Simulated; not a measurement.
Reactions of `[CH3][GaH][CH3]`.

Computed with an electronic-structure code on PBE0-D4/def2-TZVP structures; ΔE is electronic, products minus reactants. CCSD(T)/CBS is the MP2 limit (def2-TZVPP, def2-QZVPP) plus CCSD(T) − MP2 in def2-TZVPP, frozen cores. This one scheme is used for every species. Functionals use def2-TZVPP. Elements past krypton have def2 core potentials. For Ga, Ge, Se, Te outer-core shells are correlated without core-valence functions, which leaves a few kJ/mol of doubt a bond. Scalar relativity is left out up to krypton. Each species was taken in one conformer, which may not be the lowest. Close contacts that the SMILES don't draw, and that count in the energies: O···Ga 2.20 Å in `[CH3][GaH][O]CO`.

```
                                                                       reaction  CCSD(T)/CBS(def2) (kcal/mol)
             `[CH3][GaH][CH3]` + `CB[SiH2]CC` → `C[BH][GaH][CH3]` + `CC[SiH2]C`                          -3.1
`[CH3][GaH][CH3]` + `[NH2][GaH][SiH3]` → `[CH3][GaH][NH2]` + `[CH3][GaH][SiH3]`                           0.5
                           `[CH3][GaH][CH3]` + CH₃OH → `[CH3][GaH][CH2]O` + CH₄                             ?
`[CH3][GaH][CH3]` + `N=[CH][GeH2][SH]` → `[CH3][GaH][SH]` + `[CH3][GeH2][CH]=N`                         -14.5
                    `[CH3][GaH][CH3]` + `C[Se]C=N` → `[CH3][GaH][Se]C` + `CC=N`                         -30.0
                    `[CH3][GaH][CH3]` + `FCCCOCF` → `[CH3][GaH][O]CF` + `CCCCF`                         -28.1
                    `[CH3][GaH][CH3]` + `ClB1CS1` → `[CH3][GaH][B]1CS1` + `CCl`                          28.3
             `[CH3][GaH][CH3]` + `C[BH][AlH2]` → `CC[BH][AlH2]` + `[CH3][GaH2]`                             ?
                            `[CH3][GaH][CH3]` + `OCO` → `[CH3][GaH][O]CO` + CH₄                         -22.9
        `[CH3][GaH][CH3]` + `[CH3][Zn][TeH]` → `[CH3][Zn][Te]C` + `[CH3][GaH2]`                             ?
```

Problem. Fill in the missing values. (Estimate.)

Solution. The program gave: `[CH3][GaH][CH3]` + CH₃OH → `[CH3][GaH][CH2]O` + CH₄: +2.9 kcal/mol; `[CH3][GaH][CH3]` + `C[BH][AlH2]` → `CC[BH][AlH2]` + `[CH3][GaH2]`: +10.3 kcal/mol; `[CH3][GaH][CH3]` + `[CH3][Zn][TeH]` → `[CH3][Zn][Te]C` + `[CH3][GaH2]`: +9.8 kcal/mol.

Largest T1 diagnostic: 0.015, for `[CH3][GaH][B]1CS1`.

Wall-clock times of runs on species here (5 to 16 atoms): PBE0-D4/def2-TZVPP single point (29 runs), 0.25 to 4.9 s each on 2 to 4 threads, plus one NVIDIA H100 GPU for one of the runs; MP2/def2-QZVPP single point (23 runs), 4.5 to 45 s each on 2 to 4 threads, plus one NVIDIA H100 GPU for one of the runs; PBE0-D4/def2-TZVP relaxation (29 runs), 0.85 s to 4.6 min each on 2 to 4 threads, plus one NVIDIA H100 GPU for one of the runs; PBE0-D4/def2-TZVP vibrational analysis (22 runs), 1.7 s to 3.8 min each on 2 to 4 threads. They ran on various AMD EPYC, Arm Neoverse and Intel Xeon processors (where recorded). Some hosts and some GPUs were shared with other jobs. The program was a development build.
